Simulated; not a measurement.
Born–Oppenheimer molecular dynamics of GaH8NSi (11 atoms, charge 0, multiplicity 1). It starts at the highest image of a converged band. Of that band: A structure lower than the last end lies on the path between it and the top, so the climb from that side starts below the end, which may itself be a saddle point or a shallow side well. Neighbouring images differ by up to 1.6 eV, so the band resolves the path poorly. A vibrational analysis at the climbing image gives one clearly imaginary mode, 1346i cm⁻¹: a first-order saddle point.

Computed with an electronic-structure code, RKS PBE0-D4/def2-SVP.

| Item | Value |
| --- | --- |
| ensemble | NVE (velocity Verlet) |
| time step | 0.5 fs |
| steps asked | 200 |
| starting velocities drawn for | 300 K |
| seed | 4645 |

First frame:

```xyz
11
Properties=species:S:1:pos:R:3
Ga 0.297 0.243 0.233
N -0.146 -0.332 2.047
H -0.963 -0.915 2.213
H 0.599 -0.582 2.694
H 1.823 0.480 0.002
H -0.824 -0.057 -0.812
Si -0.470 2.752 1.084
H -1.901 3.154 1.272
H 0.391 3.610 1.960
H -0.112 3.096 -0.337
H -0.363 1.100 1.803
```

Q: How far do the bonds stretch over the last three quarters of this one trajectory? (Pairs bonded in most of those frames.)

A: 
```tsv
bond	mean (Å)	spread (Å)	shortest	longest
Ga1–H5	1.584	0.009	1.57	1.60
Ga1–H6	1.582	0.024	1.54	1.63
Ga1–Si7	2.413	0.126	2.25	2.64
N2–H3	1.023	0.032	0.95	1.10
N2–H4	1.023	0.031	0.96	1.08
N2–H11	1.044	0.081	0.91	1.18
Si7–H8	1.516	0.047	1.44	1.59
Si7–H9	1.530	0.080	1.40	1.65
Si7–H10	1.517	0.027	1.47	1.58
```

Mean temperature of the second half: 914 K. The conserved energy stayed within 0.63 meV per atom of its start (net change -0.096 meV per atom), so the integration is sound. The kinetic energy rose, since the run started high on the potential surface and went downhill. It ends in pieces (GaH5Si + H3N), so much of that is their flight and rotation, not heat. A run of 0.1 ps of so small a system gives no equilibrium averages. The orbitals stay closed-shell, which can raise the energy where a bond breaks towards radicals; this wasn't checked here.

The run took 8.9 min on 2 threads of Arm Neoverse V1, with other jobs on the host, peak memory 0.23 GiB.
